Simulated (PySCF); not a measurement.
A PySCF script (with the pyscf-properties extension) for the NMR shieldings of SMILES C=CCC[CH2][GeH3], C5H12Ge, on a GFN2-xTB geometry:

```python
import basis_set_exchange as bse
import numpy as np
from pyscf import gto, dft
from pyscf.prop import nmr

atoms = """
C     3.129042    1.115394   -0.077012
C     2.335437    0.156045    0.359880
C     1.108607   -0.316561   -0.351791
C    -0.153973   -0.071963    0.480883
C    -1.404612   -0.565517   -0.236390
Ge   -3.058576   -0.209509    0.777089
H     2.939208    1.626243   -1.007368
H     4.002838    1.430314    0.467746
H     2.544513   -0.340340    1.299274
H     1.016083    0.197107   -1.311170
H     1.197915   -1.389722   -0.547460
H    -0.244943    0.998730    0.683574
H    -0.056669   -0.581342    1.443667
H    -1.321091   -1.638148   -0.425573
H    -1.482272   -0.080400   -1.212238
H    -3.299874    1.257361    0.934681
H    -4.256531   -0.787594    0.092771
H    -3.003860   -0.793782    2.152180
"""
names = dict.fromkeys(["C", "Ge", "H"], "pcSseg-1")
basis = {el: gto.basis.parse(bse.get_basis(n, elements=[el], fmt="nwchem")) for el, n in names.items()}
mol = gto.M(atom=atoms, basis=basis, charge=0, verbose=0)
mf = dft.RKS(mol, xc="PBE0")
mf.grids.level = 2
mf.grids.alignment = dft.numint.BLKSIZE   # the property module wants whole blocks of grid points
mf.conv_tol = 1e-9
mf.kernel()

calc = nmr.RKS(mf)   # GIAO
C = mf.mo_coeff
Co = C[:, mf.mo_occ > 0]
resp = mf.gen_response(singlet=True, hermi=2)
def vind(x):   # induced exchange potential for any number of trial vectors
    d = np.einsum("pi,xij,qj->xpq", C, 2 * x.reshape(-1, C.shape[1], Co.shape[1]), Co, optimize=True)
    return np.einsum("xpq,pi,qj->xij", resp(d - d.transpose(0, 2, 1)), C, Co, optimize=True).ravel()
mo1, _ = nmr.rhf.solve_mo1(calc, with_cphf=vind)
sigma = calc.kernel(mo1)
for i, s in enumerate(sigma):   # ppm
    print("%2d %-2s %9.2f" % (i, mol.atom_pure_symbol(i), np.trace(s) / 3))
```

Q: What are the results?

A: 
```
 0 C      66.02
 1 C      38.95
 2 C     140.79
 3 C     153.87
 4 C     173.12
 5 Ge   1566.37
 6 H      26.32
 7 H      26.48
 8 H      25.52
 9 H      29.72
10 H      29.45
11 H      30.40
12 H      30.18
13 H      30.77
14 H      30.77
15 H      28.31
16 H      28.17
17 H      28.33
```

These numbers come from an equivalent density-fitted implementation of the same equations, which agrees with the script to about 0.01 ppm for H and up to a few tenths of a ppm for heavy atoms, so last digits may differ.

Relativistic effects, spin–orbit coupling among them, are left out; they matter for Ge and for the light atoms bonded to it.

Size and cost of the density-fitted run: 186 basis functions, 66 s wall time on 1 thread of an Arm Neoverse N1, shared host; peak memory 0.96 GiB.
